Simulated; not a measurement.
Re2+, configuration [Xe] 4f14 5d5 (the NIST ground configuration).

Calculated with a radial shooting solver on a logarithmic mesh with Libxc functionals: Dirac Kohn-Sham, PBE, spin-unpolarised, spherical densities, point nucleus; open shells are shared between the two j in proportion to 2j + 1.

Energy parts (hartree):
part                       energy
total                 -16716.8376
kinetic                18909.4769
electron-nucleus      -41782.4315
Hartree                 6488.6192
exchange-correlation    -332.5023

Orbitals (lengths in bohr, moments of r in powers of bohr):
orbital,occ.,eigenvalue (hartree),<r>,small-component weight
1s1/2,2,-2630.516,0.01803,8.03e-02
2s1/2,2,-456.2520,0.07557,1.82e-02
2p1/2,2,-436.5353,0.06246,1.83e-02
2p3/2,4,-383.6211,0.07054,1.65e-02
3s1/2,2,-106.0913,0.1969,6.02e-03
3p1/2,2,-97.30376,0.1870,5.96e-03
3p3/2,4,-85.81245,0.2019,5.43e-03
3d3/2,4,-71.08033,0.1765,5.32e-03
3d5/2,6,-68.58642,0.1811,5.17e-03
4s1/2,2,-22.62232,0.4404,1.99e-03
4p1/2,2,-18.95797,0.4450,1.90e-03
4p3/2,4,-16.27726,0.4784,1.70e-03
4d3/2,4,-10.26840,0.4934,1.50e-03
4d5/2,6,-9.77315,0.5048,1.45e-03
5s1/2,2,-3.73568,1.037,4.56e-04
5p1/2,2,-2.62979,1.137,3.78e-04
5p3/2,4,-2.22663,1.238,3.22e-04
4f5/2,6,-2.21190,0.5761,1.05e-03
4f7/2,8,-2.11960,0.5849,1.03e-03
5d3/2,2,-0.80856,1.750,1.61e-04
5d5/2,3,-0.77243,1.807,1.51e-04

The highest occupied level is 5d5/2 at -21.019 eV. For comparison, the ionisation energy in NIST's Atomic Spectra Database is 27 eV (theoretical). In exact Kohn-Sham theory the highest level is minus the ionisation energy, but local and semilocal functionals leave it too shallow, through self-interaction and a potential that decays too fast; potentials with the right tail come closer. The density falls to 0.001 e/bohr^3 at r = 3.72 bohr.

Beside tabulated values, note that spin-unpolarised runs miss the spin-polarisation part of the exchange energy of open shells.

Cost: the calculation behind this took 0.12 s (wall time) on one thread (processor not recorded).
